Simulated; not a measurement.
Reactions of C2H3ClGe (`Cl[C]1=[CH][GeH2]1`).

Calculated with an electronic-structure code (gas phase, PBE0-D4/def2-TZVP geometries, no zero-point term in ΔE). CCSD(T)/CBS is the MP2 limit (def2-TZVPP, def2-QZVPP) plus CCSD(T) − MP2 in def2-TZVPP, frozen cores. This one scheme is used for every species, atoms too. Functionals use def2-TZVPP. No spin–orbit coupling; open shells (•) take unrestricted orbitals. Spin–orbit coupling would lower the free atoms: a little for C, Cl; clearly for Ge. Bonds to Ge are less sure, by a few kJ/mol each and by 10 to 20 or more in all where they break to atoms, as the def2 sets lack core-valence functions. Scalar relativity is left out up to krypton. Each species was taken in one conformer, which may not be the lowest.

```csv
reaction,CCSD(T)/CBS(def2) (kJ/mol)
`Cl[C]1=[CH][GeH2]1` → `C#[C][GeH2][Cl]`,-173
`Cl[C]1=[CH][GeH2]1` + H₂ → `[CH]1=[CH][GeH2]1` + HCl,?
`Cl[C]1=[CH][GeH2]1` + CH₃OH → `CO[C]1=[CH][GeH2]1` + HCl,-8
`Cl[C]1=[CH][GeH2]1` → `[Cl][GeH]1[CH]=[CH]1`,-123
`Cl[C]1=[CH][GeH2]1` → 2 C• + Cl• + Ge• + 3 H•,2344
```

**Question.** Fill in the missing values. (Estimate.)

**Answer.** The calculation gave: `Cl[C]1=[CH][GeH2]1` + H₂ → `[CH]1=[CH][GeH2]1` + HCl: -70.7 kJ/mol.

Largest T1 diagnostic: 0.013, for `CO[C]1=[CH][GeH2]1`.

Wall-clock times of runs on species here (2 to 7 atoms): CCSD(T)/def2-QZVPP single point (3 runs), 0.15 to 87 s each; PBE0-D4/def2-TZVP vibrational analysis (7 runs), 0.15 s to 2.3 min each. They ran on 2 threads of Arm Neoverse V1 or Intel Xeon 6975P-C (where recorded). Some hosts were shared, and the program was a development build.
